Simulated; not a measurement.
Reactions of CH5BTe (`CB[TeH]`).

Isolated molecules relaxed with PBE0-D4/def2-TZVP; ΔE leaves out vibrations. CBS: MP2 limit from def2 TZ/QZ plus the TZ coupled-cluster correction, frozen cores. This one scheme is used for every species. DFT in def2-TZVPP. B3LYP here is the variant with VWN-RPA as its local correlation; programs differ in this. Elements past krypton have def2 core potentials. For Ge, In, Te outer-core shells are correlated without core-valence functions, which leaves a few kJ/mol of doubt a bond. Scalar relativity is left out up to krypton. One conformer a species, not always the lowest.

```csv
reaction,B3LYP-D4 (eV),CCSD(T)/CBS(def2) (eV)
`CB[TeH]` + `[CH3][In]([NH2])[OH]` → `[CH3][In]([NH2])[TeH]` + `CBO`,-1.78,-1.70
`CB[TeH]` + `[CH3][GeH]([OH])[BH]O` → `[CH3][GeH]([OH])[TeH]` + `CBBO`,0.04,0.14
`CB[TeH]` + `C[SiH2]O` → `O[SiH2]C[TeH]` + `BC`,1.10,1.10
`CB[TeH]` + `C[SiH2]N` → `C[SiH](N)[TeH]` + `BC`,0.09,0.12
```

Largest T1 diagnostic: 0.015, for `[CH3][In]([NH2])[OH]`.

Wall times of runs on species here: PBE0-D4/def2-TZVP vibrational analysis (8 runs), 38 s to 2.3 min each. They ran on 2 to 4 threads of various AMD EPYC, Arm Neoverse and Intel Xeon processors (where recorded), plus one NVIDIA H100 GPU for one of the runs. Some shared hosts and GPUs; development build.
